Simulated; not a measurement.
Reactions of CH₃GeNO, SMILES `O=C=[N][GeH3]`.

Calculated with an electronic-structure code (gas phase, PBE0-D4/def2-TZVP geometries, no zero-point term in ΔE). CCSD(T)/CBS adds triple-zeta CCSD(T) − MP2 to the extrapolated MP2 energy (def2 sets, frozen cores). This one scheme is used for every species, atoms too. DFT in def2-TZVPP. Open shells (•) are unrestricted, without spin–orbit coupling. Spin–orbit coupling would lower the free atoms: a little for C, F, O; clearly for Ge. For Ge outer-core shells are correlated without core-valence functions, so the limit isn't a true one: a few kJ/mol of doubt a bond, and 10 to 20 or more in all where bonds break to atoms. Scalar relativity is left out up to krypton. One conformer a species, not always the lowest.

```
                                                          reaction  CCSD(T)/CBS(def2) (kcal/mol)
                     `O=C=[N][GeH3]` + F• → `O=C=[N][GeH2]`• + H–F                         -51.5
                       `O=C=[N][GeH3]` → C• + Ge• + 3 H• + N• + O•                             ?
                              `O=C=[N][GeH3]` → `O[C]1=[N][GeH2]1`                          49.5
`O=C=[N][GeH3]` + `N[SiH](F)Cl` → `F[SiH](Cl)[NH][GeH3]` + `N=C=O`                             ?
                              `O=C=[N][GeH3]` → `N=C=O` + `[GeH2]`                          50.4
         `O=C=[N][GeH3]` + `OC(O)=S` → `OC(=S)[O][GeH3]` + `N=C=O`                           2.0
```

**Question.** Fill in the missing values. (An estimate is asked.)

**Answer.** The program gave: `O=C=[N][GeH3]` → C• + Ge• + 3 H• + N• + O•: +626.6 kcal/mol; `O=C=[N][GeH3]` + `N[SiH](F)Cl` → `F[SiH](Cl)[NH][GeH3]` + `N=C=O`: +7.1 kcal/mol.

Largest T1 diagnostic: 0.018, for `N=C=O`.

Wall-clock times of runs on species here (2 to 10 atoms): PBE0-D4/def2-TZVPP single point (10 runs), 0.15 to 13 s each on 2 to 4 threads; CCSD(T)/def2-TZVPP single point (10 runs), 0.25 s to 6.2 min each on 2 to 4 threads, plus one NVIDIA H100 GPU for one of the runs. They ran on various AMD EPYC, Arm Neoverse and Intel Xeon processors (where recorded). Some hosts and some GPUs were shared, so the times are rough. The program was a development build.
